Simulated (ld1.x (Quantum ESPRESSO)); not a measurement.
# PBEsol PAW dataset for platinum (Pt), non-relativistic all-electron reference.

platinum (Pt), PAW, made with ld1.x (Quantum ESPRESSO) 7.5 (PBEsol, non-relativistic). Core [Kr] 4d10 4f14, reference 5s2 5p6 5d9 6s0.5 6p0.5. Waves: 5s (bound): rcut 1.40, rcutus 1.85 bohr; 6s (bound): rcut 1.40, rcutus 1.85 bohr; 5p (bound): rcut 1.85, rcutus 2.40 bohr; 6p (bound): rcut 1.85, rcutus 2.40 bohr; 5d (bound): rcut 1.15, rcutus 1.45 bohr; 5d channel at 0.25 Ry: rcut 1.15, rcutus 1.45 bohr; 5f channel at 0.4 Ry: rcut 1.60, rcutus 1.80 bohr; 5f channel at 1.1 Ry: rcut 1.60, rcutus 1.80 bohr. Local part: all-electron potential smoothed inside 1.20 bohr (lloc = -2). Core correction: Bessel-smoothed model core inside 1.00 bohr. Augmentation charge: BG, radius 0.90 bohr.

Results:

```json
{"Cutoffs needed": "50 Ry and 90 Ry (the cutoffs (Ry, on a coarse ladder) from which the occupation-weighted sum of valence levels, in a spherical-Bessel basis at the reference potential, stays within 10 and 1 mRy of its value at 400 Ry)", "Ghost test": "no extra level below or beside the all-electron valence levels (s, p, d, f tested) (spherical-Bessel basis up to 400 Ry, 20 bohr box)", "Configuration tests": "test run stopped at test 1 of 7 (negative rho)", "Lowest eigenvalue of the overlap operator": "0.09 (s channel)"}
```

Generation and tests took about 3.4 s on one core of a shared server CPU.
